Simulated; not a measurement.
Results of a calculation; reference values are marked as such.
Species: the lawrencium ion Lr39+. Configuration: [Kr] 4d10 4f14 5s2 5p2.

Level of theory: scalar-relativistic Kohn-Sham, LB94 model potential, spin-polarised, spherical densities, finite nucleus; open shells are filled with parallel spins first (spin-orbit coupling, left out, can overturn this in heavy ions); Fermi nuclear charge, rms radius 5.95 fm (estimated from 0.836 A^(1/3) + 0.57 fm) (a radial shooting solver on a logarithmic mesh with Libxc functionals).

Energy parts (hartree):
| part | energy |
|---|---|
| kinetic | 45923.1851 |
| electron-nucleus | -92136.6210 |
| Hartree | 10011.2298 |
(The LB94 potential has no energy functional, so no total or exchange-correlation energy is given.)

Orbitals (lengths in bohr, moments of r in powers of bohr):
orbital,occ.,eigenvalue (hartree),<1/r>
1s up,1,-5718.119,153.2
1s down,1,-5718.115,153.2
2s up,1,-1160.447,36.21
2s down,1,-1160.424,36.21
2p up,3,-929.7999,28.05
2p down,3,-929.7697,28.05
3s up,1,-339.7526,13.17
3s down,1,-339.7277,13.17
3p up,3,-277.2461,10.94
3p down,3,-277.2231,10.94
3d up,5,-232.4597,9.996
3d down,5,-232.4409,9.996
4s up,1,-126.3432,5.822
4s down,1,-126.3218,5.820
4p up,3,-105.8186,4.956
4p down,3,-105.8118,4.953
4d up,5,-88.61833,4.491
4d down,5,-88.62129,4.488
4f up,7,-71.81093,4.181
4f down,7,-71.81115,4.178
5s up,1,-62.57588,2.958
5s down,1,-62.61768,2.966
5p up,2,-54.78499,2.600
5p down,0,-54.78726,2.609

The highest occupied level is 5p up at -1490.8 eV. The configuration is held as typed, so some empty levels lie below it. For comparison, the ionisation energy in NIST's Atomic Spectra Database is 1570 eV (theoretical). In exact Kohn-Sham theory the highest level is minus the ionisation energy, but local and semilocal functionals leave it too shallow, through self-interaction and a potential that decays too fast; potentials with the right tail come closer. Summed over all electrons, <r^2> = 4.522 bohr^2, which gives a Langevin (diamagnetic) susceptibility term of -3.58 x 10^-6 cm^3/mol. Spin moment in Bohr magnetons: 2. The spin density at the nucleus is -89.0 e/bohr^3 (1s -55.1, 2s 58.1, 3s 26.1, 4s 50.4, 5s -168.6). The density falls to 0.001 e/bohr^3 at r = 1.19 bohr.

Time and hardware: the run behind this needed 0.26 s of wall time on one thread (processor not recorded).
